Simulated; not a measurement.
Reactions of `C[O][V](=[O])([OH])[F]`.

Program: an electronic-structure code. Geometries: PBE0-D4/def2-TZVP. ΔE: electronic, gas phase. CCSD(T)/CBS is the MP2 limit (def2-TZVPP, def2-QZVPP) plus CCSD(T) − MP2 in def2-TZVPP, frozen cores. This one scheme is used for every species. Triplets are unrestricted, without spin–orbit coupling. For V outer-core shells are correlated without core-valence functions, which leaves a few kJ/mol of doubt a bond. Scalar relativity is left out up to krypton. Each species was taken in one conformer, which may not be the lowest.

Q: Order these by ΔE at CCSD(T)/CBS, lowest first. (Best estimate.)
A. `C[O][V](=[O])([OH])[F]` + CH₄ → `[CH3][V](=[O])([OH])[F]` + CH₃OH
B. `C[O][V](=[O])([OH])[F]` + `CNB[SiH3]` → `CN(C)B[SiH3]` + `[O]=[V]([OH])([OH])[F]`
C. `C[O][V](=[O])([OH])[F]` + H₂O → `C[O][V](=[O])([OH])[OH]` + H–F
D. `C[O][V](=[O])([OH])[F]` → `[CH2]` (triplet) + `[O]=[V]([OH])([OH])[F]`
E. `C[O][V](=[O])([OH])[F]` + HCl → `[O]=[V]([OH])([F])[Cl]` + CH₃OH
F. `C[O][V](=[O])([OH])[F]` + H₂O → `[O]=[V]([OH])([OH])[F]` + CH₃OH

A: B (-0.14 eV), E (+0.03 eV), F (+0.23 eV), C (+0.38 eV), A (+1.54 eV), D (+4.12 eV).

Largest T1 diagnostic: 0.032, for `[O]=[V]([OH])([OH])[F]`, so its coupled-cluster energy is less sure.

Wall times of runs on species here: PBE0-D4/def2-TZVP vibrational analysis (12 runs), 0.8 s to 3.5 min each. They ran on 2 to 4 threads of AMD EPYC 7R13 or Arm Neoverse V1 (where recorded), plus one NVIDIA H100 GPU for 2 of the runs. Some shared hosts and GPUs; development build.
